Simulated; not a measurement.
Calculated with an electronic-structure code (gas phase, PBE0-D4/def2-TZVP geometries, no zero-point term in ΔE). CBS: MP2 limit from def2 TZ/QZ plus the TZ coupled-cluster correction, frozen cores. This one scheme is used for every species. DFT in def2-TZVPP. B3LYP here is the variant with VWN-RPA as its local correlation; programs differ in this. HSE06 is defined as in plane-wave codes. Scalar relativity is left out up to krypton. Each species was taken in one conformer, which may not be the lowest.

Consider the substitution at a C–C bond: `C=CC[SiH3]` + `[CH3][Zn][NH2]` → `C=C[NH][Zn][CH3]` + `C[SiH3]`.

```tsv
level	ΔE (kcal/mol)	difference from CCSD(T)/CBS
LDA (SPW92)	-4.1	-3.3
PBE-D4	-3.2	-2.4
BLYP-D4	-3.2	-2.4
r2SCAN-D4	-3.6	-2.8
B97M-V	-3.3	-2.5
PBE0-D4	-3.1	-2.3
B3LYP-D4	-3.1	-2.3
r2SCANh-D4	-3.5	-2.7
r2SCAN0-D4	-3.4	-2.6
HSE06-D4	-3.1	-2.3
BHLYP-D4	-3.0	-2.2
CAM-B3LYP-D4	-3.0	-2.2
ωB97X-V	-2.6	-1.8
ωB97M-V	-2.1	-1.3
B2PLYP	-2.6	-1.8
PBE-QIDH	-2.5	-1.7
PBE	-3.4	-2.6
revPBE	-3.3	-2.5
BLYP	-3.4	-2.6
PBE0	-3.2	-2.4
B3LYP	-3.4	-2.6
r2SCANh	-3.6	-2.8
r2SCAN0	-3.4	-2.6
HSE06	-3.3	-2.5
BHLYP	-3.2	-2.4
CAM-B3LYP	-3.1	-2.3
LC-ωPBE	-2.7	-1.9
RPA@PBE/def2-TZVPP	-1.9	-1.1
HF/def2-SVP	-7.5	-6.7
CCSD/def2-SVP	-5.8	-5.0
CCSD(T)/def2-SVP	-6.0	-5.2
HF/def2-TZVPP	-3.3	-2.5
SCS-MP2/def2-TZVPP	-1.2	-0.4
CCSD/def2-TZVPP	-1.4	-0.6
HF/def2-QZVPP	-3.3	-2.5
MP2/def2-QZVPP	-0.7	0.1
SCS-MP2/def2-QZVPP	-0.8	0.0
HF/CBS(def2)	-3.3	-2.5
MP2/CBS(def2)	-0.4	0.4
CCSD/CBS(def2)	-0.8	0.0
CCSD(T)/CBS	-0.8	0
```

Largest T1 diagnostic among the species: 0.014.

In def2-TZVPP, CCSD(T) changes the Hartree–Fock value by +1.8 kcal/mol (the triples alone add −0.1 kcal/mol) and MP2 by +2.2 kcal/mol. Leaving LDA and LC-ωPBE aside and taking each functional with its dispersion term where it has one, the values spread over 1.5 kcal/mol, from r2SCAN-D4 to ωB97M-V.

Wall times of runs on species here (8 to 12 atoms): BLYP-D4/def2-TZVPP single point (4 runs), 0.65 to 2.7 s each; CCSD(T)/def2-SVP single point (2 runs), 0.35 to 4.3 s each; r2SCAN-D4/def2-TZVPP single point (4 runs), 1.4 to 7 s each; r2SCAN0-D4/def2-TZVPP single point (4 runs), 1.2 to 7 s each; PBE0-D4/def2-TZVP relaxation (4 runs), 2.9 to 39 s each; PBE0-D4/def2-TZVP vibrational analysis (4 runs), 18 s to 3.1 min each. They ran on 4 threads of Arm Neoverse N1 or Arm Neoverse V2. The hosts were shared, and the program was a development build.
